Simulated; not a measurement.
Start from `C#C[O][GeH2][SiH3]` and change one atom or group to get `C#C[O][GeH2][CH3]`.

PBE0-D4/def2-TZVP geometries, multiplicity 1. Each molecule was computed in one conformer, which needn't be the lowest.

Scalar relativity is left out up to krypton.

```json
{"property": "size of the dipole moment (PBE/def2-TZVPP) / D", "`C#C[O][GeH2][SiH3]`": "2.54"}
{"property": "HOMO energy (B3LYP/def2-TZVPP) / eV", "`C#C[O][GeH2][SiH3]`": "-6.63"}
{"property": "HOMO–LUMO gap (ωB97M-V/def2-TZVPP) / eV", "`C#C[O][GeH2][SiH3]`": "10.14"}
{"property": "LUMO energy (PBE0/def2-TZVPP) / eV", "`C#C[O][GeH2][SiH3]`": "-0.85"}
{"property": "LUMO energy (B3LYP/def2-TZVPP) / eV", "`C#C[O][GeH2][SiH3]`": "-1.04"}
{"property": "HOMO energy (PBE/def2-TZVPP) / eV", "`C#C[O][GeH2][SiH3]`": "-5.60"}
```

(1) Give the same properties after the change, and the shifts. (Estimate.)

Answers

(1) The program gave:
```json
{"property": "size of the dipole moment (PBE/def2-TZVPP) / D", "`C#C[O][GeH2][CH3]`": "3.06", "shift": "0.52"}
{"property": "HOMO energy (B3LYP/def2-TZVPP) / eV", "`C#C[O][GeH2][CH3]`": "-6.55", "shift": "0.08"}
{"property": "HOMO–LUMO gap (ωB97M-V/def2-TZVPP) / eV", "`C#C[O][GeH2][CH3]`": "10.87", "shift": "0.73"}
{"property": "LUMO energy (PBE0/def2-TZVPP) / eV", "`C#C[O][GeH2][CH3]`": "-0.01", "shift": "0.84"}
{"property": "LUMO energy (B3LYP/def2-TZVPP) / eV", "`C#C[O][GeH2][CH3]`": "-0.26", "shift": "0.78"}
{"property": "HOMO energy (PBE/def2-TZVPP) / eV", "`C#C[O][GeH2][CH3]`": "-5.52", "shift": "0.08"}
```

With PBE0 the HOMO rises by 0.08 eV and the LUMO rises by 0.84 eV, so the gap widens by about 0.76 eV. PBE moves the HOMO by 0.08 eV and ωB97M-V by 0.08 eV. Dipoles are sizes alone; their direction can turn.

B3LYP here is the variant with VWN-RPA as its local correlation; programs differ in this.

Positive LUMOs are unbound, so they and the gaps depend on the basis.

Wall-clock times of runs on species here (11 atoms): PBE0-D4/def2-TZVPP single point (2 runs), 2.8 to 4.6 s each; B97M-V/def2-TZVPP single point, 12 s; wB97M-V/def2-TZVPP single point (2 runs), 11 to 16 s each; PBE0-D4/def2-TZVP relaxation (2 runs), 26 to 33 s each; PBE0-D4/def2-TZVP vibrational analysis, 4 min. They ran on 4 threads of Arm Neoverse V1 or Arm Neoverse V2 (where recorded). Some hosts were shared with other jobs. The program was a development build.
